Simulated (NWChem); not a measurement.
|  | SMILES | formula | geometry optimised at |
|---|---|---|---|
| A | [CH3][SnH2][CH3] | C2H8Sn | PBE0/def2-SVP |
| B | [Cr]([SH])([SH])(=[NH])=[O] | CrNH3S2O | B3LYP/6-31G* (spherical d) |
| C | [OH][Au]<-[OH2] | AuH3O2 | PBE-D3(BJ)/def2-SVP |
| D | NB(C=C)O | C2H6BNO | B3LYP/6-31G* (spherical d) |

Question: Rank by dipole moment, lowest first, as NWChem gives it at M06-L/def2-SVP; def2 core potentials past Kr. Flexible species stand in one conformer each, which need not be the lowest.

Answer: A (0.71 D), B (1.34 D), D (2.69 D), C (5.77 D)
